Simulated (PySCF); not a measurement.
Gas-phase reaction: 4 Ga(CH₃)₂Cl + t-C₂H₂Cl₂ + 2 CH₂Cl = 4 GaCl₂ + 3 C₄H₁₀ (n-butane)

Computed with PySCF and rigid-rotor harmonic-oscillator thermochemistry at 1 bar. S°(298 K) at PBE0/def2-TZVP differs from the NASA 1993 table for C₄H₁₀ (n-butane) (-9 J/mol/K); whether the harmonic model or the table's entry is off was not settled. † marks an energy on the PBE0/def2-TZVP geometry and frequencies; other levels use their own. 6-31G* has spherical d functions here. Open shells (unrestricted): CH₂Cl (multiplicity 2), GaCl₂ (multiplicity 2); the rest are closed-shell singlets. B3LYP is the form with VWN-RPA correlation. Ga: all electrons, no relativistic terms. Methyl groups turn as free rotors in Ga(CH₃)₂Cl. Ga(CH₃)₂Cl, CH₂Cl, GaCl₂: computed as isolated molecules; such fragments, hydroxides, amides, oligomers or adducts are transient or little studied in the gas. The harmonic model lacks anharmonicity and excited electronic states, which grow with temperature; levels with a mode under 35 cm⁻¹ are left out. Internal rotation in C₄H₁₀ (n-butane) is treated as a harmonic vibration of one conformer, which makes the entropy rough. Soft modes under 120 cm⁻¹ make the harmonic entropy rough for GaCl₂. Warning, point group unlike the PBE0 one: CH₂Cl (B3LYP/6-31G*).

| level | ΔE electronic, kJ | ΔH°(298 K), kJ | ΔS°(298 K), J/K | ΔG°(1200 K), kJ |
|---|---|---|---|---|
| B3LYP/6-31G* | -651 | -574 | -106 | -417 |
| B3LYP/def2-TZVP† | -584 | -507 | -92 | -366 |
| HF/def2-TZVP† | -690 | -612 | -92 | -472 |
| PBE/def2-SVP | -647 | -571 | -97 | -424 |
| PBE/def2-TZVP† | -564 | -486 | -92 | -346 |
| PBE0/def2-TZVP | -587 | -509 | -92 | -369 |
| r2SCAN/def2-TZVP† | -560 | -482 | -92 | -342 |
| ωB97M-V/def2-TZVP† | -570 | -492 | -92 | -352 |
ΔH° is lowest at HF/def2-TZVP† and highest at r2SCAN/def2-TZVP†. No reference value is set beside these.
